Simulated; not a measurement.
Input (RI-MP2/def2-QZVPPD):
A basis named .json is the Basis Set Exchange file of that set.

Input:
```yaml
crystal:
  periodic: [false, false, false]
  atoms:
    - {symbol: Cd, position_ang: [-0.56021656, 0.41365500, 0.58758061]}
    - {symbol: I, position_ang: [0.03277774, 1.82564133, -1.89380735]}
    - {symbol: I, position_ang: [0.47458821, -2.20027227, 1.36165888]}
basis:
  gaussian:
    orbitals: def2-QZVPPD.json
    fitting: {mean_field: def2-universal-jkfit, correlation: def2-QZVPPD-RIFIT.json}
total_charge: -1
magnetization: {spin_polarized: true, initial_magnetization: 1}
correlation: {method: mp2, electrons: outside_noble_gas}
```

Output:

```
Functional definition: HF
integrals: 0.47 GiB planned
691 factors; integrals over basis functions are off by at most 9.6e-1 eV
836 factors; integrals over basis functions are off by at most 9.0e-1 eV
mean field: 1.37 GiB planned
mean field evaluation 1: about -20689.9190 eV, gradient 9.3e0 eV
mean field evaluation 2: about -20690.5221 eV, gradient 7.5e0 eV
mean field evaluation 4: about -20690.8094 eV, gradient 9.5e-1 eV
mean field evaluation 8: about -20690.8490 eV, gradient 1.8e-6 eV
mean field -20690.84896356 eV, -760.3746746497 hartree, gradient 1.8e-6 eV, S^2 0.758319; 0 other end points of the search recorded, 0 dependent functions left out
22 core orbitals not correlated
reference -20690.84896356 eV, -760.3746746497 hartree; 14, 13 occupied and 234, 235 virtual orbitals, 836 factors
second order -21.52108013 eV of doubles, -0.00000000 eV of singles
Total energy: -20712.37004369 eV, -761.1655597568 hartree
```

The spin state was set by rule; other spins were not relaxed.
